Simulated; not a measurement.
Br+, configuration [Ar] 3d10 4s1 4p5 (not the ground configuration). Method: scalar-relativistic Kohn-Sham, r2SCAN, spin-polarised, spherical densities, finite nucleus; open shells are filled with parallel spins first; meta-GGA in the generalised Kohn-Sham scheme; Fermi nuclear charge, rms radius 4.1629 fm; computed with a radial shooting solver on a logarithmic mesh with Libxc functionals.

Local quantities along the radius. ELF = 1/(1 + alpha^2) is the electron localisation function; alpha = (tau - tau_W)/tau_unif compares the Pauli kinetic energy density with that of the uniform gas (summed over spins); -r V(r) is the screened charge that the Kohn-Sham potential of spin up presents (atomic units). tau is taken from the large components.

r (bohr),ELF,alpha,-r V(r)
0.002144,1.000,0.01963,34.73
0.002456,1.000,0.01991,34.68
0.002814,1.000,0.02033,34.63
0.003198,1.000,0.02087,34.58
0.003664,1.000,0.02161,34.51
0.004198,0.999,0.02257,34.43
0.004809,0.999,0.02378,34.34
0.005466,0.999,0.02521,34.24
0.006262,0.999,0.02713,34.13
0.007175,0.999,0.02955,34.00
0.00822,0.999,0.03265,33.84
0.009342,0.999,0.03637,33.68
0.0107,0.998,0.04151,33.49
0.01226,0.998,0.04833,33.27
0.01405,0.997,0.05754,33.02
0.01597,0.995,0.06938,32.75
0.01829,0.992,0.08699,32.44
0.02096,0.988,0.1125,32.09
0.02401,0.978,0.1503,31.70
0.02729,0.960,0.2038,31.29
0.03127,0.922,0.2908,30.82
0.03582,0.846,0.4260,30.29
0.04104,0.715,0.6312,29.66
0.04664,0.553,0.8998,28.96
0.05344,0.397,1.233,28.20
0.06122,0.310,1.493,27.45
0.07014,0.302,1.522,26.67
0.07972,0.364,1.321,25.79
0.09134,0.493,1.014,24.90
0.1046,0.636,0.7562,23.92
0.1199,0.739,0.5943,22.84
0.1363,0.785,0.5241,21.75
0.1561,0.779,0.5324,20.55
0.1788,0.703,0.6494,19.30
0.2049,0.534,0.9347,17.91
0.2329,0.346,1.374,16.57
0.2668,0.249,1.739,15.31
0.3057,0.290,1.564,13.82
0.3502,0.456,1.092,12.69
0.398,0.631,0.7653,11.49
0.456,0.741,0.5913,10.20
0.5225,0.778,0.5340,8.932
0.5986,0.761,0.5604,7.823
0.6803,0.690,0.6700,6.872
0.7794,0.535,0.9328,5.880
0.893,0.325,1.440,5.062
1.023,0.194,2.039,4.449
1.163,0.194,2.036,4.063
1.332,0.345,1.377,3.651
1.526,0.581,0.8501,3.201
1.749,0.734,0.6018,2.876
1.987,0.775,0.5387,2.592
2.277,0.750,0.5767,2.339
2.609,0.665,0.7092,2.126
2.989,0.513,0.9749,1.860
3.397,0.322,1.450,1.343
3.891,0.142,2.459,1.165
4.458,0.044,4.668,1.157
5.108,0.010,10.01,1.157
5.805,0.002,23.32,1.107
6.651,0.000,66.72,1.057

On this mesh the ELF has minima near r = 0.070, 0.27, 1.0 bohr, which separate the shells, and maxima near 0.14 (0.78), 0.52 (0.78), 2.0 (0.78).

Time and hardware: the calculation behind this took 0.24 s of wall time on one thread (processor not recorded).
